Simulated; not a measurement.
Mean bond length (Å) of eight compounds of closed-shell metals: PBE-D3(BJ) beside PBE0-D3(BJ), computed with an electronic-structure code for isolated molecules in the bases named; differences from unrounded values. The eight are the first of their class met in an unordered collection, after screening for sound electronic states; none was chosen by its value. Each level has its own optimised geometry.

```csv
molecule,basis,PBE0-D3(BJ),PBE-D3(BJ),difference
"Br2GaHO, SMILES [OH][Ga]([Br])[Br]",def2-SVP,1.816,1.835,0.019
"Al(Me)2(SMe) (C₃H₉AlS), SMILES C[S][Al]([CH3])[CH3]",def2-SVP,1.372,1.382,0.010
"C₂HAlN₂O₂, SMILES O=C=[N][AlH][N]=C=O",def2-SVP,1.406,1.418,0.012
"Ga(Cl)2(OMe) (CH3Cl2GaO), SMILES C[O][Ga]([Cl])[Cl]",def2-SVP,1.532,1.547,0.015
"Al(H)3(HNMe2) (C₂H₁₀AlN), SMILES CNC.[AlH3] (of its parts, which are bonded in the computed structure), neutral, multiplicity 1",def2-SVP,1.342,1.352,0.010
"Mg(Et)(SH) (C2H6MgS), SMILES C[CH2][Mg][SH]",def2-SVP,1.426,1.435,0.010
"Ga(OH)2(OMe) (CH5GaO3), SMILES C[O][Ga]([OH])[OH]",def2-SVP,1.329,1.344,0.015
"Ga(H)(OH)2(OH2) (GaH5O3), SMILES O.[GaH]([OH])[OH] (of its parts, which are bonded in the computed structure), neutral, multiplicity 1",def2-SVP,1.397,1.416,0.019
```

PBE-D3(BJ) lies below PBE0-D3(BJ) in 0 and above it in 8 of the eight; the mean signed difference is 0.014 and the largest 0.019 Å.
